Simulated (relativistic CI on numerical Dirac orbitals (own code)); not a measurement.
# Forbidden transitions in Rf²⁷⁺

Computed by Dirac-Coulomb-Breit CI, KLI orbitals optimised for each configuration, a model potential for QED, unscaled Slater integrals (own radial code, finite nucleus).

Configurations in the expansion (outside the closed core [Kr] 4d10): 4f¹⁴5s²5p⁶5d⁹, 4f¹⁴5s²5p⁶5d⁸5f, 4f¹⁴5s²5p⁵5d¹⁰, 4f¹⁴5s²5p⁶5d⁸6s, 4f¹⁴5s²5p⁶5d⁸5g, 4f¹⁴5s²5p⁵5d⁹5f, 4f¹⁴5s5p⁶5d¹⁰, 4f¹⁴5s²5p⁶5d⁸6p, 4f¹⁴5s²5p⁶5d⁷5f6s, 4f¹⁴5s²5p⁵5d⁹5g, 4f¹⁴5s²5p⁶5d⁷6s6p, 4f¹⁴5s5p⁶5d⁹5f, 4f¹⁴5s²5p⁶5d⁸6d, 4f¹⁴5s²5p⁵5d⁹6s, 4f¹⁴5s²5p⁶5d⁷5f5g, 4f¹⁴5s²5p⁶5d⁸7s, 4f¹⁴5s²5p⁶5d⁸6f, 4f¹⁴5s²5p⁶5d⁸7p, 4f¹⁴5s²5p⁵5d⁹6d, 4f¹⁴5s²5p⁶5d⁸7f, 4f¹⁴5s²5p⁶5d⁸8p, 4f¹³5s²5p⁶5d¹⁰, 4f¹⁴5s5p⁶5d⁸6s6p, 4f¹⁴5p⁶5d¹⁰5f, 4f¹⁴5s²5p⁶5d⁷6s², 4f¹⁴5s²5p⁶5d⁶5f6s², 4f¹⁴5s²5p⁶5d⁶5g6s², 4f¹⁴5s²5p⁵5d⁷5f6s². Double excitations out of closed p, d and f shells are left out; levels of such configurations are missing from the list, as are those of other unlisted configurations, and high levels can miss mixing partners.

```
λ vac (Å)                         Lower                         Upper  Type   A (s⁻¹)  E lower (cm⁻¹)  E upper (cm⁻¹)
   65.261       4f¹⁴5s²5p⁶5d⁹ ²D5/2 [1]   4f¹⁴5s²5p⁶5d⁸5f ⁴G°9/2 [46]    M2  1.18e+04               0         1532303
   66.427       4f¹⁴5s²5p⁶5d⁹ ²D5/2 [1]   4f¹⁴5s²5p⁶5d⁸5f ⁴H°9/2 [40]    M2  3.96e+03               0         1505416
   67.051       4f¹⁴5s²5p⁶5d⁹ ²D5/2 [1]    4f¹⁴5s²5p⁶5d⁸6s ²S1/2 [36]    E2  2.43e+07               0         1491412
   68.988       4f¹⁴5s²5p⁶5d⁹ ²D5/2 [1]    4f¹⁴5s²5p⁶5d⁸6s ²D3/2 [32]    E2  3.37e+07               0         1449538
   69.352       4f¹⁴5s²5p⁶5d⁹ ²D5/2 [1]    4f¹⁴5s²5p⁶5d⁸6s ²D5/2 [31]    E2  1.34e+07               0         1441922
   69.757       4f¹⁴5s²5p⁶5d⁹ ²D5/2 [1]    4f¹⁴5s²5p⁶5d⁸6s ²F7/2 [28]    E2  4.12e+07               0         1433552
   70.541       4f¹⁴5s²5p⁶5d⁹ ²D5/2 [1]    4f¹⁴5s²5p⁶5d⁸6s ⁴F9/2 [24]    E2  2.73e+06               0         1417608
   73.356       4f¹⁴5s²5p⁶5d⁹ ²D5/2 [1]   4f¹⁴5s²5p⁶5d⁸5f ²G°9/2 [16]    M2  2.22e+04               0         1363215
   73.521       4f¹⁴5s²5p⁶5d⁹ ²D5/2 [1]   4f¹⁴5s²5p⁶5d⁸5f ²G°9/2 [15]    M2  2.99e+04               0         1360155
   75.250       4f¹⁴5s²5p⁶5d⁹ ²D5/2 [1]    4f¹⁴5s²5p⁶5d⁸5f ⁴G°9/2 [8]    M2  5.31e+03               0         1328910
   424.33    4f¹⁴5s²5p⁶5d⁸5f ⁴G°9/2 [8]  4f¹⁴5s²5p⁶5d⁸5f ²I°11/2 [59]    M1  6.36e+03         1328910         1564576
   439.88  4f¹⁴5s²5p⁶5d⁸5f ⁴H°11/2 [10]  4f¹⁴5s²5p⁶5d⁸5f ²I°11/2 [59]    M1  3.44e+04         1337243         1564576
   442.51  4f¹⁴5s²5p⁶5d⁸5f ⁴H°11/2 [10]   4f¹⁴5s²5p⁶5d⁸5f ²H°9/2 [58]    M1  5.54e+03         1337243         1563224
   468.09    4f¹⁴5s²5p⁶5d⁸5f ⁴F°7/2 [5]   4f¹⁴5s²5p⁶5d⁸5f ²G°9/2 [43]    M1  7.22e+03         1310770         1524406
   492.74  4f¹⁴5s²5p⁶5d⁸5f ⁴H°13/2 [18]  4f¹⁴5s²5p⁶5d⁸5f ⁴G°11/2 [62]    M1  2.37e+04         1366740         1569686
   494.06  4f¹⁴5s²5p⁶5d⁸5f ⁴I°15/2 [13]  4f¹⁴5s²5p⁶5d⁸5f ²K°15/2 [56]    M1  3.27e+04         1356125         1558528
   499.98   4f¹⁴5s²5p⁶5d⁸5f ²G°9/2 [16]   4f¹⁴5s²5p⁶5d⁸5f ²H°9/2 [58]    M1  6.57e+03         1363215         1563224
   505.47  4f¹⁴5s²5p⁶5d⁸5f ⁴H°13/2 [18]  4f¹⁴5s²5p⁶5d⁸5f ²I°11/2 [59]    M1  8.23e+03         1366740         1564576
   508.94  4f¹⁴5s²5p⁶5d⁸5f ²H°11/2 [20]   4f¹⁴5s²5p⁶5d⁸5f ²H°9/2 [63]    M1  2.15e+04         1382585         1579072
   511.52    4f¹⁴5s²5p⁶5d⁸5f ⁴G°9/2 [8]   4f¹⁴5s²5p⁶5d⁸5f ²G°9/2 [43]    M1  2.03e+04         1328910         1524406
   513.75    4f¹⁴5s²5p⁶5d⁸5f ⁴F°7/2 [5]   4f¹⁴5s²5p⁶5d⁸5f ⁴H°9/2 [40]    M1  8.65e+03         1310770         1505416
   522.29   4f¹⁴5s²5p⁶5d⁸5f ²I°13/2 [7]  4f¹⁴5s²5p⁶5d⁸5f ²K°13/2 [42]    M1  2.88e+04         1327727         1519193
   534.47  4f¹⁴5s²5p⁶5d⁸5f ²H°11/2 [20]  4f¹⁴5s²5p⁶5d⁸5f ⁴G°11/2 [62]    M1  2.38e+04         1382585         1569686
   539.59   4f¹⁴5s²5p⁶5d⁸5f ²G°9/2 [16]  4f¹⁴5s²5p⁶5d⁸5f ⁴H°11/2 [53]    M1  9.62e+03         1363215         1548540
   540.91  4f¹⁴5s²5p⁶5d⁸5f ⁴I°15/2 [13]  4f¹⁴5s²5p⁶5d⁸5f ⁴I°13/2 [48]    M1  1.07e+05         1356125         1541001
   543.94       4f¹⁴5s²5p⁶5d⁹ ²D5/2 [1]       4f¹⁴5s²5p⁶5d⁹ ²D3/2 [2]    M1  9.96e+04               0          183842
   550.06  4f¹⁴5s²5p⁶5d⁸5f ⁴H°13/2 [18]  4f¹⁴5s²5p⁶5d⁸5f ⁴H°11/2 [53]    M1  7.41e+04         1366740         1548540
   553.59  4f¹⁴5s²5p⁶5d⁸5f ²H°11/2 [20]   4f¹⁴5s²5p⁶5d⁸5f ²H°9/2 [58]    M1  2.05e+04         1382585         1563224
   562.31   4f¹⁴5s²5p⁶5d⁸5f ²G°9/2 [22]   4f¹⁴5s²5p⁶5d⁸5f ²H°9/2 [63]    M1  1.75e+04         1401233         1579072
   566.55    4f¹⁴5s²5p⁶5d⁸5f ⁴G°9/2 [8]   4f¹⁴5s²5p⁶5d⁸5f ⁴H°9/2 [40]    M1  1.43e+04         1328910         1505416
   567.79   4f¹⁴5s²5p⁶5d⁸5f ²I°13/2 [7]  4f¹⁴5s²5p⁶5d⁸5f ⁴I°11/2 [39]    M1  1.06e+05         1327727         1503847
   573.85  4f¹⁴5s²5p⁶5d⁸5f ⁴H°13/2 [18]  4f¹⁴5s²5p⁶5d⁸5f ⁴I°13/2 [48]    M1  1.41e+04         1366740         1541001
   580.89   4f¹⁴5s²5p⁶5d⁸5f ²G°9/2 [15]   4f¹⁴5s²5p⁶5d⁸5f ⁴G°9/2 [46]    M1  2.43e+04         1360155         1532303
   591.41   4f¹⁴5s²5p⁶5d⁸5f ²G°9/2 [16]   4f¹⁴5s²5p⁶5d⁸5f ⁴G°9/2 [46]    M1  6.57e+03         1363215         1532303
   594.62  4f¹⁴5s²5p⁶5d⁸5f ⁴H°11/2 [10]   4f¹⁴5s²5p⁶5d⁸5f ⁴H°9/2 [40]    M1  8.52e+04         1337243         1505416
   595.20    4f¹⁴5s²5p⁶5d⁸5f ⁴D°3/2 [6]   4f¹⁴5s²5p⁶5d⁸5f ⁴D°1/2 [35]    M1  8.32e+04         1320790         1488800
   600.22  4f¹⁴5s²5p⁶5d⁸5f ⁴H°11/2 [10]  4f¹⁴5s²5p⁶5d⁸5f ⁴I°11/2 [39]    M1  4.20e+03         1337243         1503847
   602.57  4f¹⁴5s²5p⁶5d⁸5f ²H°11/2 [20]  4f¹⁴5s²5p⁶5d⁸5f ⁴H°11/2 [53]    M1  1.73e+04         1382585         1548540
   608.82   4f¹⁴5s²5p⁶5d⁸5f ²G°9/2 [15]   4f¹⁴5s²5p⁶5d⁸5f ²G°9/2 [43]    M1  9.55e+03         1360155         1524406
   617.32   4f¹⁴5s²5p⁶5d⁸5f ²G°9/2 [22]   4f¹⁴5s²5p⁶5d⁸5f ²H°9/2 [58]    M1  2.97e+04         1401233         1563224
   620.38   4f¹⁴5s²5p⁶5d⁸5f ²G°9/2 [16]   4f¹⁴5s²5p⁶5d⁸5f ²G°9/2 [43]    M1  1.81e+04         1363215         1524406
   631.25  4f¹⁴5s²5p⁶5d⁸5f ²H°11/2 [20]  4f¹⁴5s²5p⁶5d⁸5f ⁴I°13/2 [48]    M1  7.96e+03         1382585         1541001
   636.78  4f¹⁴5s²5p⁶5d⁸5f ⁴G°11/2 [23]  4f¹⁴5s²5p⁶5d⁸5f ⁴G°11/2 [62]    M1  2.30e+04         1412645         1569686
   667.92  4f¹⁴5s²5p⁶5d⁸5f ²H°11/2 [20]   4f¹⁴5s²5p⁶5d⁸5f ⁴G°9/2 [46]    M1  1.68e+04         1382585         1532303
   1062.7   4f¹⁴5s²5p⁶5d⁸5f ⁴G°7/2 [29]   4f¹⁴5s²5p⁶5d⁸5f ⁴G°9/2 [46]    M1  1.29e+04         1438200         1532303
```

Terms are leading LS components. Brackets give the number of a level in order of energy, since labels repeat. The list gives strong lines, with weight on those to low levels, among the lowest 400 of 6512 levels, so that lines to higher ones, which can be the strongest, are missing. Levels whose partners in the same complex of configurations lie outside the list can be far off, and so can their lines. Rates are taken at the computed energies, electric ones in the length gauge.

At this charge energies of transitions that change n are usually good to better than 1 %, and those within a shell (Δn = 0) to a few per cent.

LS names give the leading component of a level, which can be under half, so a name can repeat, a term be missing and a line seem to break the LS rules.

Run time: the calculation behind this took 10 s (wall time) on one thread of Arm Neoverse V2. The host was shared with other jobs.
